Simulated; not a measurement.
Dispersion coefficients C6 (hartree bohr^6) between ground-configuration atoms and ions, from the Casimir-Polder integral (3/pi) of alpha_A(iw) alpha_B(iw). Calculated with a radial shooting solver on a logarithmic mesh with Libxc functionals: non-relativistic Kohn-Sham, PBE, spin-polarised, spherical densities, point nucleus; open shells are filled with parallel spins first (spin-orbit coupling, left out, can overturn this in heavy ions). Response by self-consistent Sternheimer equations with the Hartree and adiabatic LDA kernel. For heavy and open-shell atoms this level of theory can miss by tens of per cent.

C6,Li2+,Al,In,Br+,Co3+,N+,H,Cr,B+
Li2+,0.009739,,,,,,,,
Al,1.106,583.7,,,,,,,
In,1.509,699.4,843.1,,,,,,
Br+,0.6637,182.9,227.1,79.67,,,,,
Co3+,0.2012,31.49,41.25,16.84,4.466,,,,
N+,0.2262,56.72,71.03,25.66,5.629,8.327,,,
H,0.1729,67.69,82.12,25.26,4.727,7.966,8.668,,
Cr,1.184,590.7,710.4,184.4,32.80,57.46,67.81,601.8,
B+,0.3081,123.9,150.0,45.31,8.424,14.26,15.69,124.1,28.43

Static polarisabilities (bohr^3): Li2+ (1s1) 0.05945, Al ([Ne] 3s2 3p1) 66.57, In ([Kr] 4d10 5s2 5p1) 80.47, Br+ ([Ar] 3d10 4s2 4p4) 12.77, Co3+ ([Ar] 3d6) 1.857, N+ ([He] 2s2 2p2) 3.849, H (1s1) 5.620, Cr ([Ar] 3d5 4s1) 72.13, B+ ([He] 2s2) 10.54. The combination rule 2 Ca Cb / ((alpha_b/alpha_a) Ca + (alpha_a/alpha_b) Cb) gives 15.69 for H-B+, against 15.69 from the integral.

Time and hardware: 9 timed runs behind this took 0.06 to 2.3 s of wall time each (median 0.48 s), on one thread (processor not recorded).
